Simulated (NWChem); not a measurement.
System: C4H5FO; SMILES C[C@H]1C=C(F)O1

The following NWChem deck was run.

```
start job
memory heap 200 mb stack 900 mb global 1100 mb
geometry units angstroms noautosym nocenter noautoz
  C     -0.116596     2.094687     0.509066
  C      0.074892     0.952826    -0.448003
  C      1.131192    -0.094227    -0.168804
  C      0.085935    -0.914788    -0.023089
  F     -0.141373    -2.167038     0.239045
  O     -0.954206    -0.094302    -0.245417
  H     -1.065840     2.615321     0.312442
  H      0.703267     2.819667     0.392245
  H     -0.114196     1.729721     1.546242
  H      0.010982     1.270378    -1.501630
  H      2.212913    -0.136664    -0.119216
end
basis spherical
  C library pcsseg-1
  F library pcsseg-1
  O library pcsseg-1
  H library pcsseg-1
end
dft
  xc slater vwn_5
  iterations 150
end
property
  shielding
  efieldgrad
end
task dft property
```

Excerpt of the output:

```
             Northwest Computational Chemistry Package (NWChem) 7.3.0
             --------------------------------------------------------

                             Geometry "geometry" -> ""
                             -------------------------

 Output coordinates in angstroms (scale by  1.889725989 to convert to a.u.)

  No.       Tag          Charge          X              Y              Z
 ---- ---------------- ---------- -------------- -------------- --------------
    1 C                    6.0000    -0.11659600     2.09468700     0.50906600
    2 C                    6.0000     0.07489200     0.95282600    -0.44800300
    3 C                    6.0000     1.13119200    -0.09422700    -0.16880400
    4 C                    6.0000     0.08593500    -0.91478800    -0.02308900
    5 F                    9.0000    -0.14137300    -2.16703800     0.23904500
    6 O                    8.0000    -0.95420600    -0.09430200    -0.24541700
    7 H                    1.0000    -1.06584000     2.61532100     0.31244200
    8 H                    1.0000     0.70326700     2.81966700     0.39224500
    9 H                    1.0000    -0.11419600     1.72972100     1.54624200
   10 H                    1.0000     0.01098200     1.27037800    -1.50163000
   11 H                    1.0000     2.21291300    -0.13666400    -0.11921600

 Effective nuclear repulsion energy (a.u.)     235.5586718589

                              NWChem Property Module
                              ----------------------

  itol2e modified to match energy
  convergence criterion.

                                 NWChem DFT Module
                                 -----------------

 Summary of "ao basis" -> "ao basis" (spherical)
 ------------------------------------------------------------------------------
       Tag                 Description            Shells   Functions and Types
 ---------------- ------------------------------  ------  ---------------------
 C                          pcsseg-1                 7       17   3s3p1d
 F                          pcsseg-1                 7       17   3s3p1d
 O                          pcsseg-1                 7       17   3s3p1d
 H                          pcsseg-1                 3        5   2s1p

  itol2e modified to match energy
  convergence criterion.

            General Information
            -------------------
          SCF calculation type: DFT
          Wavefunction type:  closed shell.
          No. of atoms     :    11
          No. of electrons :    46
           Alpha electrons :    23
            Beta electrons :    23
          Charge           :     0
          Spin multiplicity:     1
          Use of symmetry is: off; symmetry adaption is: off
          Maximum number of iterations: 150
          AO basis - number of functions:   127
                     number of shells:    57
          Convergence on energy requested:  1.00D-07
          Convergence on density requested:  1.00D-05
          Convergence on gradient requested:  5.00D-04

              XC Information
              --------------
                        Slater Exchange Functional  1.000 local
                      VWN V Correlation Functional  1.000 local

             Grid Information
             ----------------
          Grid used for XC integration:  fine
          Radial quadrature: Mura-Knowles
          Angular quadrature: Lebedev.
          Tag              B.-S. Rad. Rad. Pts. Rad. Cut. Ang. Pts.
          ---              ---------- --------- --------- ---------
          C                   0.70       70          11.0       590
          F                   0.50       70          13.0       590
          O                   0.60       70          10.0       590
          H                   0.35       60          12.0       590
          Grid pruning is: on
          Number of quadrature shells:   720
          Spatial weights used:  Erf1

[...]

          -----------------------------------------
          Chemical Shielding Tensors (GIAO, in ppm)
          -----------------------------------------

                                NWChem CPHF Module
                                ------------------

  scftype          =     RHF
  nclosed          =       23
  nopen            =        0
  variables        =     2392
  # of vectors     =        3
  tolerance        = 0.10D-03
  level shift      = 0.00D+00
  max iterations   =       50
  max subspace     =       30

 SCF residual:    3.4988292011557131E-005

Iterative solution of linear equations
  No. of variables     2392
  No. of equations        3
  Maximum subspace       30
        Iterations       50
       Convergence  1.0D-04

   iter   nsub   residual    time
   ----  ------  --------  ---------
     1      3    1.03D-05      45.0

      Atom:    1  C
        Diamagnetic
    243.1259     -0.9472     -0.8803
     -0.9472    256.1589      8.5003
     -0.8803      8.5003    248.5625

        Paramagnetic
    -98.4822     -2.0127     -5.7599
     -2.0127    -86.6856      4.2419
     -5.7599      4.2419    -83.3024

        Total Shielding Tensor
    144.6437     -2.9599     -6.6402
     -2.9599    169.4733     12.7422
     -6.6402     12.7422    165.2600

           isotropic =     159.7923
          anisotropy =      32.5012

          Principal Components and Axis System
                 1           2           3
              181.4598    155.2560    142.6613

      1        -0.1769     -0.2470      0.9527
      2         0.7371     -0.6748     -0.0381
      3         0.6523      0.6955      0.3014

      Atom:    2  C
        Diamagnetic
    248.2033      0.4320     -1.8425
      0.4320    257.8702      2.5033
     -1.8425      2.5033    237.2550

        Paramagnetic
   -137.4747     28.6916    -13.3235
     28.6916   -165.1277     10.4330
    -13.3235     10.4330   -139.0041

        Total Shielding Tensor
    110.7286     29.1237    -15.1660
     29.1237     92.7424     12.9363
    -15.1660     12.9363     98.2509

           isotropic =     100.5740
          anisotropy =      48.5375

          Principal Components and Axis System
                 1           2           3
              132.9323    107.7437     61.0459

      1         0.8230     -0.1456     -0.5490
      2         0.5461      0.4686      0.6943
      3        -0.1562      0.8713     -0.4652

      Atom:    3  C
        Diamagnetic
    262.3836     -1.0649      1.3265
     -1.0649    262.7650     -6.3094
      1.3265     -6.3094    234.6534

        Paramagnetic
   -178.6167     13.6742    -11.3509
     13.6742   -175.9308     16.6582
    -11.3509     16.6582   -102.4855

        Total Shielding Tensor
     83.7670     12.6093    -10.0244
     12.6093     86.8342     10.3487
    -10.0244     10.3487    132.1678

           isotropic =     100.9230
          anisotropy =      51.8385

          Principal Components and Axis System
                 1           2           3
              135.4820     97.9742     69.3128

      1        -0.1477      0.6738      0.7240
      2         0.1690      0.7385     -0.6527
      3         0.9745     -0.0260      0.2229

      Atom:    4  C
        Diamagnetic
    255.2691      1.5379      1.0529
      1.5379    264.6695     -7.8043
      1.0529     -7.8043    227.8281

        Paramagnetic
   -243.1991     47.2904    -12.8625
     47.2904   -279.1627     30.9701
    -12.8625     30.9701   -172.5004

        Total Shielding Tensor
     12.0699     48.8283    -11.8096
     48.8283    -14.4933     23.1658
    -11.8096     23.1658     55.3277

           isotropic =      17.6348
          anisotropy =      67.5843

          Principal Components and Axis System
                 1           2           3
               62.6910    -57.6166     47.8300

      1         0.1331     -0.5845      0.8004
      2         0.3612      0.7807      0.5100
      3         0.9229     -0.2212     -0.3150

      Atom:    5  F
        Diamagnetic
    465.3733      2.8251     -0.6794
      2.8251    491.5387     -5.0468
     -0.6794     -5.0468    467.7794

        Paramagnetic
   -322.8829     27.7464     -4.6663
     27.7464   -198.7405     -1.8488
     -4.6663     -1.8488   -222.0857

        Total Shielding Tensor
    142.4903     30.5715     -5.3456
     30.5715    292.7982     -6.8956
     -5.3456     -6.8956    245.6938

           isotropic =     226.9941
          anisotropy =     109.3600

          Principal Components and Axis System
                 1           2           3
              299.9008    244.7125    136.3690

      1         0.1934     -0.0078      0.9811
      2         0.9707      0.1468     -0.1902
      3        -0.1426      0.9891      0.0360

      Atom:    6  O
        Diamagnetic
    395.7920     -1.7965      0.6189
     -1.7965    407.0467     -8.5158
      0.6189     -8.5158    377.4966

        Paramagnetic
   -294.9904     15.6757     -1.5999
     15.6757   -346.0979     48.0529
     -1.5999     48.0529   -212.8920

        Total Shielding Tensor
    100.8015     13.8792     -0.9811
     13.8792     60.9488     39.5372
     -0.9811     39.5372    164.6045

           isotropic =     108.7849
          anisotropy =     104.0116

          Principal Components and Axis System
                 1           2           3
              178.1260    103.8563     44.3726

      1         0.0462      0.9715     -0.2324
      2         0.3243      0.2055      0.9234
      3         0.9448     -0.1180     -0.3055

      Atom:    7  H
        Diamagnetic
     32.2345     -8.0974      0.9590
     -8.0974     30.8779      1.1546
      0.9590      1.1546     22.5100

        Paramagnetic
     -1.7517      3.4941     -0.6831
      3.4941     -0.1767     -0.5471
     -0.6831     -0.5471      3.2751

        Total Shielding Tensor
     30.4829     -4.6033      0.2760
     -4.6033     30.7012      0.6075
      0.2760      0.6075     25.7851

[...]
```

Level: LDA (Slater exchange, VWN5)/pcSseg-1, GIAO. Coordinates come from a PBE0/def2-SVP optimisation. NWChem prints the field gradient with the sign opposite to the second derivative of the potential. The printed shielding anisotropy is the first printed principal value minus the mean of the other two.
